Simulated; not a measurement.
Values are calculated unless marked as measured or tabulated.
Valence configurations of Ra I (all share [Rn]). Level of theory: scalar-relativistic Kohn-Sham, PBE, spin-polarised, spherical densities, point nucleus; open shells are filled with parallel spins first (spin-orbit coupling, left out, can overturn this in heavy ions) (a radial shooting solver on a logarithmic mesh with Libxc functionals). Energies are relative to 7s2; eigenvalues in eV for spin up.

\begin{tabular}{lrrrrrr}
valence & E (eV) & moment (Bohr magnetons) & e(5f) & e(6d) & e(7p) & e(7s) \\ \hline
7s2 & 0.000 & 0 & - & - & - & -3.282 \\
6d0.5 7s1.5 & 0.881 & 1 & - & -1.369 & - & -3.380 \\
6d1 7s1 & 1.562 & 2 & - & -1.374 & - & -3.418 \\
7s1 7p1 & 1.966 & 2 & - & - & -1.829 & -4.297 \\
6d1 7p1 & 3.876 & 2 & - & -2.126 & -1.716 & - \\
5f1 7s1 & 4.219 & 2 & -0.408 & - & - & -5.685 \\
5f1 7p1 & 6.983 & 2 & -0.249 & - & -2.813 & - \\
5f2 & 9.432 & 2 & -0.529 & - & - & - \\
\end{tabular}

NIST lists [Rn] 7s2 as the ground configuration; this level of theory agrees among the configurations tried. The energies are those of spherical high-spin densities, not of single terms.

Cost: 8 timed runs behind this needed 0.46 to 1.1 s of wall time each (median 0.49 s), on one thread of Arm Neoverse N1. The hosts were shared with other jobs.
